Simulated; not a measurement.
`C[S][Ti]([Cl])([Cl])[Cl]` + H₂S → `[SH][Ti]([Cl])([Cl])[Cl]` + CH₃SH  (ligand exchange at a Ti–S bond)

Gas-phase electronic energies from the program, PBE0-D4/def2-TZVP geometries. CBS: MP2 limit from def2 TZ/QZ plus the TZ coupled-cluster correction, frozen cores. This one scheme is used for every species. DFT in def2-TZVPP. B3LYP here is the variant with VWN-RPA as its local correlation; programs differ in this. HSE06 is defined as in plane-wave codes. For Ti outer-core shells are correlated without core-valence functions, which leaves a few kJ/mol of doubt a bond. Scalar relativity is left out up to krypton. Each species was taken in one conformer, which may not be the lowest.

| level | ΔE (kcal/mol) |
| --- | --- |
| B3LYP-D4 | 2.4 |
| HSE06-D4 | 2.0 |
| BHLYP-D4 | 2.0 |
| HF/def2-QZVPP | -0.5 |

**Question.** What does CCSD(T)/CBS give? (Estimate.)

**Answer.** Computed: +2.8 kcal/mol. The listed levels differ from it by -0.4, -0.8, -0.8, -3.3 kcal/mol.

Largest T1 diagnostic among the species: 0.026, so the coupled-cluster value is less sure than usual.

Leaving LDA and LC-ωPBE aside and taking each functional with its dispersion term where it has one, the values, not all of them listed here, spread over 1.2 kcal/mol, from ωB97X-V to BLYP-D4. LDA lies +0.9 kcal/mol from PBE without D4. At CCSD(T), def2-SVP lies +1.0 kcal/mol from the extrapolated value and def2-TZVPP −0.2 kcal/mol.

CCSD(T)/CBS has its own doubt, a few kJ/mol and more with outer-core shells, so smaller differences from it don't rank the levels.

Wall times of runs on species here (3 to 9 atoms): BLYP-D4/def2-TZVPP single point (4 runs), 0.2 to 5.5 s each on 2 to 8 threads; CCSD(T)/def2-SVP single point (4 runs), 0.15 to 13 s each on 2 to 8 threads; CCSD(T)/def2-QZVPP single point (2 runs), 8 to 14 s each on 2 to 4 threads; CCSD(T)/def2-TZVPP single point (4 runs), 0.3 s to 5.7 min each on 2 to 8 threads. They ran on Arm Neoverse V2 or Intel Xeon 6975P-C (where recorded). Some hosts were shared with other jobs. The program was a development build.
